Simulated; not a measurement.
Two members of one family (C nanocrystals, cubic, H-capped), computed with an electronic-structure code in the gas phase. The two geometries come from different levels. A negative affinity means that the extra electron isn't bound at that geometry and level; within about 0.2 eV of zero the sign isn't settled. Binding counts from free atoms in the multiplicity of their measured ground term, without zero-point energy. Sets without diffuse functions give affinities that are too small. A dash marks a value that wasn't run or was left out as unsound. The structures are stationary points that may keep the symmetry of their start. Remarks come from the PBE and PBE0 runs and from stability tests at other levels; not every state was tested. A HOMO above zero means that the electron is unbound at that level and held by the basis, or that self-interaction error raises the level; the energy of removing that electron tells which. HOMO above LUMO (over both spins in singlets and doublets, within one spin in higher multiplets; at PBE or PBE0), or a gap under 0.15 eV within one spin, warns that the state may not be the lowest or that an electron is smeared out.

First: C35H36 (singlet, charge 0, PBE-D4/def2-SVP geometry).

```xyz
71

C    -1.578    0.775    1.809
C    -2.214   -1.155    0.352
C    -3.409    1.053    0.094
C    -1.193    2.207   -0.259
C    -1.830    0.277   -1.715
C    -0.397   -1.416    2.050
C     0.259    0.528    3.520
C     0.657    1.943    1.469
C     1.839   -0.248    1.710
C    -1.024   -3.369    0.580
C    -0.627   -1.952   -1.470
C     1.191   -2.212    0.228
C     0.000    0.000    0.000
C     0.367    1.425   -2.049
C     2.217    1.160   -0.321
C     1.569   -0.804   -1.804
C     1.024    3.369   -0.580
C    -0.259   -0.528   -3.520
C     3.409   -1.053   -0.094
C    -2.753    0.087    1.087
C    -0.904   -0.178    2.814
C    -1.552   -2.142    1.333
C    -0.537    1.250    0.766
C    -1.186   -0.719   -0.719
C    -2.374    1.496   -0.946
C    -0.140    2.664   -1.286
C    -0.787    0.699   -2.768
C     0.668   -0.984    1.012
C     1.295    0.971    2.479
C     1.680    2.404    0.413
C     2.883    0.175    0.658
C     0.011   -2.925   -0.459
C     0.396   -1.494   -2.526
C     2.245   -1.758   -0.799
C     1.055    0.452   -1.060
H    -1.958    1.671    2.352
H    -3.059   -1.668   -0.166
H    -3.813    1.937    0.632
H    -4.269    0.558   -0.409
H    -1.574    3.098    0.293
H    -2.675   -0.241   -2.225
H     0.085   -2.117    2.770
H    -0.115    1.409    4.086
H     0.730   -0.157    4.259
H     0.268    2.835    2.013
H     2.311   -0.954    2.431
H    -1.864   -3.901    0.082
H    -0.564   -4.087    1.295
H    -1.477   -2.461   -1.980
H     1.667   -2.911    0.955
H     1.124    1.744   -2.803
H     2.966    1.481   -1.083
H     2.321   -0.476   -2.558
H     0.656    4.273   -0.049
H     1.772    3.714   -1.328
H    -1.093   -1.036   -4.053
H     0.477   -0.215   -4.292
H     3.906   -1.750    0.615
H     4.176   -0.745   -0.837
H    -3.498   -0.240    1.847
H    -1.660   -0.503    3.564
H    -2.303   -2.456    2.090
H    -2.843    2.198   -1.672
H    -0.622    3.359   -2.010
H    -1.265    1.406   -3.483
H     2.143    1.485    2.985
H     2.526    2.909    0.930
H     3.721    0.693    1.173
H     0.398   -3.811   -1.011
H     0.782   -2.388   -3.065
H     2.620   -2.650   -1.349
```

```tsv
level	HOMO (eV)	LUMO (eV)	gap (eV)	vertical IE (eV)	vertical EA (eV)	binding per atom (eV)
PBE-D4/def2-SVP	-5.53	0.14	5.67	7.39	-1.44	5.28
r2SCAN-D4/def2-SVP	-5.73	0.57	6.30	–	–	5.13
PBE0-D4/def2-SVP	-6.69	1.00	7.68	7.95	-1.93	5.22
```

Remarks: gap within one spin near zero at PBE or PBE0 (+1 doublet), HOMO above zero (-1 doublet).

Second: C44H42 (singlet, charge 0, r2SCAN-D4/def2-SVP geometry).

Cartesian coordinates in Å:
```
C -2.743 -0.836 -2.258
C -1.929 -2.915 -1.050
C -0.319 -1.063 -1.613
C -3.425 -1.252 0.150
C 1.301 0.784 -2.145
C -1.135 1.000 -2.801
C -1.817 0.602 -0.412
C -0.192 2.445 -0.947
C 2.100 -1.258 -0.957
C 0.476 -3.122 -0.403
C -1.003 -1.479 0.799
C 1.418 -1.673 1.448
C 3.726 0.587 -1.495
C 2.251 2.235 -0.291
C 3.050 0.191 0.898
C 0.627 0.388 0.245
C -0.862 2.036 1.420
C -0.051 -0.039 2.627
C 1.579 1.826 2.078
C -2.490 0.176 1.976
C 0.759 3.886 0.885
C 2.371 -0.238 3.284
C -2.371 0.238 -3.284
C -0.759 -3.886 -0.885
C 0.051 0.039 -2.627
C 0.862 -2.036 -1.420
C 2.490 -0.176 -1.976
C -1.579 -1.826 -2.078
C -3.050 -0.191 -0.898
C -2.251 -2.235 0.291
C -0.627 -0.388 -0.245
C -3.726 -0.587 1.495
C 1.003 1.479 -0.799
C -1.418 1.673 -1.448
C -2.100 1.258 0.956
C -0.476 3.122 0.404
C 1.817 -0.602 0.412
C 0.192 -2.445 0.947
C -1.301 -0.784 2.145
C 1.135 -1.000 2.801
C 3.425 1.252 -0.150
C 1.930 2.914 1.049
C 2.743 0.836 2.258
C 0.319 1.063 1.613
H -3.635 -1.392 -2.602
H -2.827 -3.461 -1.398
H -4.315 -1.806 -0.203
H 1.566 1.565 -2.886
H -0.861 1.779 -3.538
H 0.079 3.218 -1.693
H 2.946 -1.965 -0.834
H 1.327 -3.818 -0.282
H 2.267 -2.378 1.562
H 4.012 1.352 -2.240
H 4.582 -0.104 -1.394
H 2.513 3.010 -1.039
H 3.893 -0.520 1.014
H -1.081 2.513 2.398
H -0.273 0.446 3.600
H 1.354 2.305 3.052
H -2.700 0.660 2.949
H 1.022 4.677 0.160
H 0.544 4.386 1.847
H 3.217 -0.935 3.424
H 2.169 0.229 4.265
H -2.170 -0.229 -4.264
H -3.216 0.936 -3.423
H -0.544 -4.386 -1.847
H -1.022 -4.677 -0.160
H 0.273 -0.446 -3.600
H 1.081 -2.513 -2.398
H 2.700 -0.660 -2.949
H -1.354 -2.305 -3.052
H -3.893 0.520 -1.014
H -2.513 -3.010 1.039
H -4.582 0.104 1.393
H -4.013 -1.351 2.240
H -2.267 2.378 -1.562
H -2.946 1.965 0.834
H -1.327 3.818 0.282
H -0.079 -3.218 1.693
H -1.566 -1.565 2.886
H 0.861 -1.779 3.538
H 4.315 1.806 0.203
H 2.827 3.461 1.398
H 3.635 1.391 2.601
```

**Question.** What does the change do? Estimate second minus first.

**Answer.** 
```json
{"level": "PBE-D4/def2-SVP", "Δ HOMO (eV)": "0.28", "Δ LUMO (eV)": "0.06", "Δ gap (eV)": "-0.22", "Δ vertical IE (eV)": "-0.37", "Δ vertical EA (eV)": "0.04", "Δ binding per atom (eV)": "0.11"}
{"level": "r2SCAN-D4/def2-SVP", "Δ HOMO (eV)": "0.29", "Δ LUMO (eV)": "0.05", "Δ gap (eV)": "-0.24", "Δ vertical IE (eV)": "–", "Δ vertical EA (eV)": "–", "Δ binding per atom (eV)": "0.10"}
{"level": "PBE0-D4/def2-SVP", "Δ HOMO (eV)": "0.30", "Δ LUMO (eV)": "0.06", "Δ gap (eV)": "-0.25", "Δ vertical IE (eV)": "-0.37", "Δ vertical EA (eV)": "0.02", "Δ binding per atom (eV)": "0.11"}
```

Remarks: HOMO above zero (-1 doublet).

Wall time of the runs: PBE-D4/def2-SVP single point (8 runs, 71 to 86 atoms), 5.5 to 34 s each on one NVIDIA H100 GPU, with 2 to 4 threads; r2SCAN-D4/def2-SVP single point (2 runs, 71 to 86 atoms), 7.5 to 24 s each on one NVIDIA H100 GPU, with 2 to 4 threads; PBE0-D4/def2-SVP single point (8 runs, 71 to 86 atoms), 10 to 34 s each on one NVIDIA H100 GPU, with 2 to 4 threads; r2SCAN-D4/def2-SVP relaxation (86 atoms), 30 s on one NVIDIA H100 GPU, with 4 threads; PBE-D4/def2-SVP relaxation (71 atoms), 46 s on one NVIDIA H100 GPU, with 2 threads. They ran on one NVIDIA H100 GPU, with 2 to 4 threads of AMD EPYC 7R13. Launch command of the longest: `dft run in.yaml --threads 2 --pin off --events-out ev --progress --plain --max-ram 32768MiB --backend cuda --devices 0, --max-vram 18GiB`. This isn't a like-for-like benchmark. The hosts and some GPUs were shared, so the times are rough. The program was a development build.
